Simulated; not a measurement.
Total energies of Ga(SbMe3)Me3 (C6H18GaSb) from the program at PBE0-D4/def2-TZVP, gas phase (1 Eh = 27.2114 eV = 2625.5 kJ/mol). The reference geometry is relaxed at PBE-D4/def2-SVP.

Cartesian coordinates in Å:
```
Ga -1.0490 0.8507 -1.2413
Sb 0.5957 -0.4813 0.6812
C -0.0341 -0.4748 2.7647
C 0.9818 -2.6148 0.4853
C 2.6498 0.1741 0.9818
H 0.6971 -1.0175 3.3947
H -1.0262 -0.9592 2.8426
H -0.1206 0.5731 3.1104
H 0.0166 -3.1565 0.4874
H 1.4939 -2.8018 -0.4780
H 1.6142 -2.9742 1.3202
H 3.2021 0.0764 0.0275
H 2.6477 1.2384 1.2854
H 3.1429 -0.4362 1.7632
C -1.1705 2.6165 -0.2919
H -1.7788 3.3209 -0.8996
H -0.1753 3.0858 -0.1476
H -1.6630 2.5272 0.6982
C -2.6241 -0.3912 -1.1401
H -3.4285 -0.0229 -1.8131
H -3.0529 -0.4434 -0.1179
H -2.3684 -1.4203 -1.4660
C 0.1863 0.6990 -2.8166
H 0.4076 -0.3570 -3.0757
H 1.1469 1.2274 -2.6473
H -0.2913 1.1615 -3.7074
```

| state | geometry | energy (Eh) |
| --- | --- | --- |
| charge 0 singlet | reference | -2404.14786 |
| charge 1 doublet | reference | -2403.83713 |
| charge 1 doublet | relaxed at PBE-D4/def2-SVP | -2403.86989 |
| free Ga atom (doublet) | – | -1924.55212 |
| free Sb atom (quartet) | – | -240.22283 |
| free C atom (triplet) | – | -37.80537 |
| free H atom (doublet) | – | -0.50104 |

In the def2 sets Sb takes a core potential; there is no spin–orbit coupling.

(1) Work out the vertical ionisation energy to the doublet.

(2) How much does the charge 1 doublet relax, and what is the adiabatic ionisation energy?

(3) What is the binding energy per atom against free atoms?

(1) E(charge 1 doublet) − E(charge 0 singlet) = -2403.83713 − (-2404.14786) = 0.31073 Eh = 8.46 eV. For comparison, −ε of the highest occupied level is 6.88 eV at this level, 1.58 eV less.

(2) Relaxation: -2403.83713 − (-2403.86989) = 0.03276 Eh = 0.89 eV. Adiabatic ionisation energy: 0.27797 Eh = 7.56 eV, without zero-point energy. 

(3) Atoms: 1 × (-1924.55212) + 1 × (-240.22283) + 6 × (-37.80537) + 18 × (-0.50104) = -2400.62589 Eh. Binding: -2400.62589 − (-2404.14786) = 3.52197 Eh = 95.84 eV, or 3.69 eV for each of 26 atoms (no zero-point energy, no counterpoise term).

Cost: 3 timed runs behind this (PBE0-D4/def2-TZVP single point; inputs of 26 atoms) needed 31 to 53 s of wall time each, on 4 threads of Arm Neoverse V2. Launch command: `dft run in.yaml --threads 4 --pin off --events-out ev --progress --plain --max-ram 6963MiB`. The hosts were shared, and the program was a development build.
